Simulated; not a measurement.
The same molecule with X = O, S, Se. PBE0-D4/def2-TZVP geometries, multiplicity 1. Each molecule was computed in one conformer, which needn't be the lowest.

Scalar relativity is left out up to krypton. Spin–orbit coupling is left out; it splits and shifts lone-pair levels of the heavy atoms by tenths of an eV.

| X | molecule | mean X–C bond length / Å | mean X–H bond length / Å | LUMO energy (ωB97M-V/def2-TZVPP) / eV | HOMO energy (B3LYP/def2-TZVPP) / eV | HOMO–LUMO gap (ωB97M-V/def2-TZVPP) / eV |
| --- | --- | --- | --- | --- | --- | --- |
| S | `[SiH3]CCS` | 1.816 | 1.343 | 1.88 | -6.59 | 10.95 |
| Se | `[SiH3]CC[SeH]` | 1.962 | 1.469 | 1.66 | -6.31 | 10.41 |

Question: Give the row for X = O, `OCC[SiH3]`. (Best estimate.)

Answer: the program gave:
```tsv
X	molecule	mean X–C bond length / Å	mean X–H bond length / Å	LUMO energy (ωB97M-V/def2-TZVPP) / eV	HOMO energy (B3LYP/def2-TZVPP) / eV	HOMO–LUMO gap (ωB97M-V/def2-TZVPP) / eV
O	`OCC[SiH3]`	1.415	0.960	2.17	-7.70	12.57
```

From O to Se the mean X–C bond length rises at each step, by 0.547 Å in all; the mean X–H bond length rises at each step, by 0.509 Å in all; the LUMO energy (ωB97M-V/def2-TZVPP) falls at each step, by 0.51 eV in all; the HOMO energy (B3LYP/def2-TZVPP) rises at each step, by 1.39 eV in all; the HOMO–LUMO gap (ωB97M-V/def2-TZVPP) falls at each step, by 2.16 eV in all. Bonds lengthen as the atom grows down the group.

Positive LUMOs are unbound, so they and the gaps depend on the basis.

B3LYP here is the variant with VWN-RPA as its local correlation; programs differ in this.

Wall times of runs on species here (12 atoms): PBE0-D4/def2-TZVPP single point (3 runs), 2 to 3.5 s each; B97M-V/def2-TZVPP single point (2 runs), 7 s each; wB97M-V/def2-TZVPP single point (3 runs), 8.5 to 14 s each; PBE0-D4/def2-TZVP relaxation (3 runs), 12 to 21 s each; PBE0-D4/def2-TZVP vibrational analysis (2 runs), 92 s to 1.9 min each. They ran on 4 threads of Arm Neoverse V2. The hosts were shared with other jobs. The program was a development build.
